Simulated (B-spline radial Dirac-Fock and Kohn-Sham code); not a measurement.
**Photoelectron lines of Ra²⁺ at 150 eV**

System: the Ra²⁺ ion in the configuration [Xe] 4f14 5d10 6s2 6p6.

Input of the calculation (task.json; shells as n, l, electrons):

```json
{"items": [{
  "Z": 88,
  "q": 2,
  "cfg": [[1, 0, 2], [2, 0, 2], [2, 1, 6], [3, 0, 2], [3, 1, 6], [3, 2, 10], [4, 0, 2], [4, 1, 6], [4, 2, 10], [4, 3, 14], [5, 0, 2], [5, 1, 6], [5, 2, 10], [6, 0, 2], [6, 1, 6]],
  "A": 226,
  "rrms": 5.7211,
  "do": ["binding", "quiet", "photo", "scan"],
  "hv": [100, 120.0, 150, 400, 708.0, 800, 919.0, 1080.0, 1253.6, 2984.4, 3690.0, 53900.0, 67200.0, 100000, 150000, 182000.0]
}]}
```

Launch: `python xray_run.py task.json out`

These are calculated numbers from a radial atomic solver; the model is a relativistic central-field model (Hartree-Slater potential of the initial state, Latter tail, multipole expansion of the photon field, Dirac-Fock thresholds). The asymmetry parameter β is from the dipole term alone. Kinetic energies are from the vacuum level.

```tsv
subshell	electrons	binding (eV)	kinetic (eV)	σ (kb)	β
5d3/2	4	93.27	56.73	662	1.72
5d5/2	6	87.68	62.32	?	?
6s	2	54.94	95.06	37.9	0.79
6p1/2	2	37.39	112.6	52.4	0.63
6p3/2	4	31.22	118.8	87.3	-0.27
```

**Question.** What are σ and β for 5d5/2?

**Answer.** σ = 721 kb, the largest of all subshells and 46 % of the total, and β = 1.95.

At such low photon energies correlation between channels can change these cross sections by tens of per cent.
